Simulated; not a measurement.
**An elementary step**

Start structure (CH₅In, closed shell), relaxed at PBE0-D4/def2-TZVP:

```
7
angstrom
In -2.1326 -1.2673 -0.6799
H 0.6515 -0.1994 -0.2225
H -0.6847 -2.0893 -1.4918
C 0.5588 0.6690 0.4333
H 0.1183 0.3767 1.3870
H 1.5529 1.0793 0.6097
H -0.0642 1.4312 -0.0358
```

The step: CH₄ + InH → CH₃In ([CH3][In]) + H₂; bonds formed: In1–C4, H2–H3; bonds broken: In1–H3, H2–C4. Program: an electronic-structure code. Basis: def2-TZVPP and def2-QZVPP. Cores are frozen in the correlated methods. Filled d shells of the heavier atoms are correlated. Core potentials replace the inner electrons of the atoms past krypton. The def2 sets are not built for correlating such inner shells, so the correlated values are less sure here. Extrapolation: Hartree–Fock as exp(−7.88 √X), correlation as X^−2.97. Energies below are by CCSD(T) at an estimated basis limit (MP2 extrapolated from triple and quadruple zeta, plus CCSD(T) − MP2 in triple zeta).

**Question.** What are the electronic barrier and the energy of the step, from the start structure to the end structure? (Judge from chemistry; the value comes from the calculation.)

**Answer.** Computed: Barrier 152.0 kJ/mol; step energy 40.5 kJ/mol (uphill); reverse barrier, their difference, 111.5 kJ/mol. Barrier and step energy count from the start structure, the reverse barrier from the end structure.

The saddle point: One imaginary mode of 1327i cm⁻¹.
```
  pair  start (Å)  saddle (Å)  end (Å)
In1–C4       3.50        2.53     2.24
 H2–H3       2.64        1.01     0.75
In1–H3       1.85        2.09     3.30
 H2–C4       1.09        1.53     3.06
```

Zero-point energy (harmonic, PBE0-D4): ZPE is 129.4 kJ/mol at the start and 120.8 kJ/mol at the saddle, so the barrier goes from 152.0 to 143.3 kJ/mol.

T1 diagnostic: at most 0.016.

Labels in which every atom is bracketed show which atoms are joined, not bond orders.

For scale, one of the runs: CCSD(T)/def2-TZVPP, 151 basis functions, launched by `dft run in.yaml --threads 2 --pin off --events-out ev --progress --plain --max-ram 4352MiB`. Hardware: 2 CPU threads of an Arm Neoverse V2, shared host. Wall time 17 s; peak host memory 1.1 GiB.
